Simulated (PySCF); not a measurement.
A PySCF script (with the pyscf-properties extension) for the NMR shieldings of SMILES C[SiH2]P[SiH2]C#CC=O, C₄H₉OPSi₂, on a GFN2-xTB geometry:

```python
import basis_set_exchange as bse
import numpy as np
from pyscf import gto, dft
from pyscf.prop import nmr

atoms = """
C    -3.450164    0.572870    0.029118
Si   -2.463282   -1.009027    0.379731
P    -0.515452   -0.377980    1.294215
Si    0.619718    0.342572   -0.493142
C     2.384780    0.373986    0.068332
C     3.508355    0.360969    0.520206
C     4.830262    0.358134    1.057083
O     5.678245   -0.467459    0.843035
H    -3.552706    1.172496    0.929345
H    -4.447239    0.339675   -0.329763
H    -2.962845    1.189346   -0.721677
H    -3.131094   -1.854398    1.374345
H    -2.293435   -1.780421   -0.860969
H     0.034914   -1.644519    1.300456
H     0.192739    1.713412   -0.785605
H     0.549003   -0.503982   -1.690119
H     5.011204    1.226355    1.724959
"""
names = dict.fromkeys(["C", "Si", "P", "O", "H"], "pcSseg-1")
basis = {el: gto.basis.parse(bse.get_basis(n, elements=[el], fmt="nwchem")) for el, n in names.items()}
mol = gto.M(atom=atoms, basis=basis, charge=0, verbose=0)
mf = dft.RKS(mol, xc="PBE0")
mf.grids.level = 2
mf.grids.alignment = dft.numint.BLKSIZE   # the property module wants whole blocks of grid points
mf.conv_tol = 1e-9
mf.kernel()

calc = nmr.RKS(mf)   # GIAO
C = mf.mo_coeff
Co = C[:, mf.mo_occ > 0]
resp = mf.gen_response(singlet=True, hermi=2)
def vind(x):   # induced exchange potential for any number of trial vectors
    d = np.einsum("pi,xij,qj->xpq", C, 2 * x.reshape(-1, C.shape[1], Co.shape[1]), Co, optimize=True)
    return np.einsum("xpq,pi,qj->xij", resp(d - d.transpose(0, 2, 1)), C, Co, optimize=True).ravel()
mo1, _ = nmr.rhf.solve_mo1(calc, with_cphf=vind)
sigma = calc.kernel(mo1)
for i, s in enumerate(sigma):   # ppm
    print("%2d %-2s %9.2f" % (i, mol.atom_pure_symbol(i), np.trace(s) / 3))
```

Problem. Give the expected output.

Solution. 
```
 0 C     192.98
 1 Si    396.26
 2 P     629.59
 3 Si    417.01
 4 C      82.87
 5 C      74.65
 6 C       5.97
 7 O    -423.52
 8 H      31.44
 9 H      31.32
10 H      31.60
11 H      27.21
12 H      27.07
13 H      30.95
14 H      27.06
15 H      26.78
16 H      22.19
```

These numbers come from an equivalent density-fitted implementation of the same equations, which agrees with the script to about 0.01 ppm for H and up to a few tenths of a ppm for heavy atoms, so last digits may differ.

Size and cost of the density-fitted run: 202 basis functions, 83 s wall time on 1 thread of an Arm Neoverse N1, shared host; peak memory 1 GiB.
